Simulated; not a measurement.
Reactions of CH6B3I (`BBCBI`).

Computed with an electronic-structure code on PBE0-D4/def2-TZVP structures; ΔE is electronic, products minus reactants. CCSD(T)/CBS adds triple-zeta CCSD(T) − MP2 to the extrapolated MP2 energy (def2 sets, frozen cores). This one scheme is used for every species, atoms too. Open shells (•) are unrestricted, without spin–orbit coupling. Spin–orbit coupling would lower the free atoms: a little for B, C; strongly for I. def2 core potentials past Kr. For Br, I outer-core shells are correlated without core-valence functions, so the limit isn't a true one: a few kJ/mol of doubt a bond, and 10 to 20 or more in all where bonds break to atoms. Scalar relativity is left out up to krypton. Each species was taken in one conformer, which may not be the lowest.

```json
{"reaction": "`BBCBI` + CH₃OH → `BBCOC` + `BI`", "MP2/CBS(def2) (kcal/mol)": "29.9"}
{"reaction": "`BBCBI` + `C[SiH2]F` → `BB[SiH2]C` + `FCBI`", "MP2/CBS(def2) (kcal/mol)": "69.3"}
{"reaction": "`BBCBI` + `C=N` → `C=NBI` + `BBC`", "MP2/CBS(def2) (kcal/mol)": "-18.9"}
{"reaction": "`BBCBI` + HBr → `BBBr` + `CBI`", "MP2/CBS(def2) (kcal/mol)": "-17.4"}
{"reaction": "`BBCBI` + CH₄ → `CBI` + `BBC`", "MP2/CBS(def2) (kcal/mol)": "6.2"}
{"reaction": "`BBCBI` + `[OH][AlH2]` → `BB[O][AlH2]` + `CBI`", "MP2/CBS(def2) (kcal/mol)": "-23.5"}
{"reaction": "`BBCBI` + H₂ → `CBI` + `BB`", "MP2/CBS(def2) (kcal/mol)": "1.5"}
{"reaction": "`BBCBI` + `C[SiH](O)F` → `BBO[SiH](C)F` + `CBI`", "MP2/CBS(def2) (kcal/mol)": "-23.2"}
{"reaction": "`BBCBI` + H₂ → `BI` + `BBC`", "MP2/CBS(def2) (kcal/mol)": "4.6"}
{"reaction": "`BBCBI` → 3 B• + C• + 6 H• + I•", "MP2/CBS(def2) (kcal/mol)": "929.6"}
```

Q: Give the CCSD(T)/CBS values in the same order. (Estimate.)

A: The calculation gave: 27.6, 64.7, -18.4, -16.9, 5.4, -24.3, -0.1, -24.0, 2.5, 913.5 kcal/mol.

Largest T1 diagnostic: 0.014, for `BB[O][AlH2]`.

Wall-clock times of runs on species here (2 to 13 atoms): PBE0-D4/def2-TZVP relaxation (20 runs), 0.15 s to 1.8 min each; PBE0-D4/def2-TZVP vibrational analysis (19 runs), 0.15 s to 3.7 min each. They ran on 2 to 4 threads of various AMD EPYC and Arm Neoverse processors (where recorded). Some hosts were shared, so the times are rough. The program was a development build.
